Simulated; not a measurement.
`O[SiH2][O][AlH2]` → `[OH][AlH2]` + `O[SiH]` at 400 K and 1 bar (silylene formation by 1,1-elimination).

Calculated with an electronic-structure code (gas phase, PBE0-D4/def2-TZVP geometries, no zero-point term in ΔE). CBS: MP2 limit from def2 TZ/QZ plus the TZ coupled-cluster correction, frozen cores. This one scheme is used for every species. One conformer a species, not always the lowest.

```csv
species,CCSD(T)/CBS energy (Eh),H − E (kJ/mol),S (J/(mol·K))
`O[SiH2][O][AlH2]`,-684.59104,163.5,394.4
`[OH][AlH2]`,-319.03157,88.7,271.1
`O[SiH]`,-365.43832,70.5,255.7
```

H − E and S are ideal-gas, rigid-rotor, harmonic terms from PBE0-D4/def2-TZVP, for one conformer and one mirror image of each species. 1 Eh = 2625.50 kJ/mol, R = 8.31446 J/(mol·K).

Problem. By hand: ΔE, ΔH, ΔS and ΔG.

Solution. ΔE = (-319.03157) + (-365.43832) − (-684.59104) = 0.12115 Eh = 318.1 kJ/mol. Δ(H − E) = 88.7 + 70.5 − 163.5 = -4.3, so ΔH = 313.8 kJ/mol. ΔS = 271.1 + 255.7 − 394.4 = 132.4 J/(mol·K). ΔG = 313.8 − 400 × (132.4)/1000 = 260.8 kJ/mol.

Problem. By hand: the equilibrium constant, and the temperature at which ΔG would vanish if ΔH and ΔS stayed fixed.

Solution. log₁₀ K = −ΔG/(RT ln 10) = -34.1. ΔG = 0 at ΔH/ΔS = 2370 K.

The number of gas molecules changes by +1, which sets the sign of ΔS. A doubt of 5 kJ/mol in ΔE shifts log₁₀ K by 0.7 here. Other conformers and mirror images would add mixing entropy, several J/(mol·K) or more a flexible species. Modes under 60 cm⁻¹, often nearly free rotors, make the harmonic entropy too high. These are equilibria of isolated gas molecules and say nothing of rates. Largest T1 diagnostic: 0.016 (customary marks: 0.02 for closed shells, 0.045 for open ones).

Wall times of runs on species here (4 to 9 atoms): PBE0-D4/def2-TZVP relaxation (3 runs), 2.1 to 75 s each; PBE0-D4/def2-TZVP vibrational analysis (3 runs), 6 s to 2.1 min each. They ran on 2 to 4 threads of Arm Neoverse V1 or Arm Neoverse V2 (where recorded). Some hosts were shared, and the program was a development build.
